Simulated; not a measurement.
FH₅OSSi₂, SMILES `O[SiH2]S[SiH2]F`. The species carries charge 0 and has multiplicity 1.

```xyz
10

O     2.1011   -0.0515   -0.6035
Si    0.9537    1.0454   -0.1951
S    -0.9809    0.5596   -0.9804
Si   -1.5000   -0.9441    0.4191
F    -2.1922   -0.3028    1.7073
H     2.2337   -0.2402   -1.5340
H     0.9285    1.0472    1.2821
H     1.2425    2.3877   -0.7551
H    -2.4900   -1.8333   -0.2246
H    -0.2965   -1.6680    0.8842
```

(1) List the harmonic frequencies (cm⁻¹, unscaled) at PBE0-D4/def2-TZVP. (An estimate is asked.)

(2) Is this a minimum?

(3) Give the ideal-gas thermochemistry at 298.15 K and 1 bar (rigid rotor, harmonic oscillator; point group C1, symmetry number 1).

(4) And at 400, 500, 600, 800 and 1000 K?

Results:

(1) Computed: 40, 55, 120, 195, 243, 293, 489, 514, 571, 639, 736, 753, 836, 867, 875, 914, 926, 952, 955, 2235, 2251, 2265, 2270, 3918.

(2) Yes, all 24 modes are real.

(3) Zero-point energy 143.0 kJ/mol; H(298) − E = 166.6 kJ/mol; entropy 379.9 J/(mol·K), of which translation 169.4, rotation 118.1, vibration 92.5; G(298) − E = 53.3 kJ/mol. Modes under 100 cm⁻¹ are hindered rotations or soft bends, so the harmonic entropy is rough.

(4) 
| T (K) | H − E (kJ/mol) | S (J/mol/K) | G − E (kJ/mol) |
| --- | --- | --- | --- |
| 400 | 180.0 | 418.4 | 12.6 |
| 500 | 194.9 | 451.7 | -30.9 |
| 600 | 211.2 | 481.3 | -77.6 |
| 800 | 246.6 | 532.2 | -179.1 |
| 1000 | 284.8 | 574.7 | -289.9 |

Wall-clock times of runs on this molecule (10 atoms): PBE0-D4/def2-TZVP relaxation, 41 s; PBE0-D4/def2-TZVP vibrational analysis, 2.3 min. They ran on 4 threads of Arm Neoverse V1. The hosts were shared, and the program was a development build.
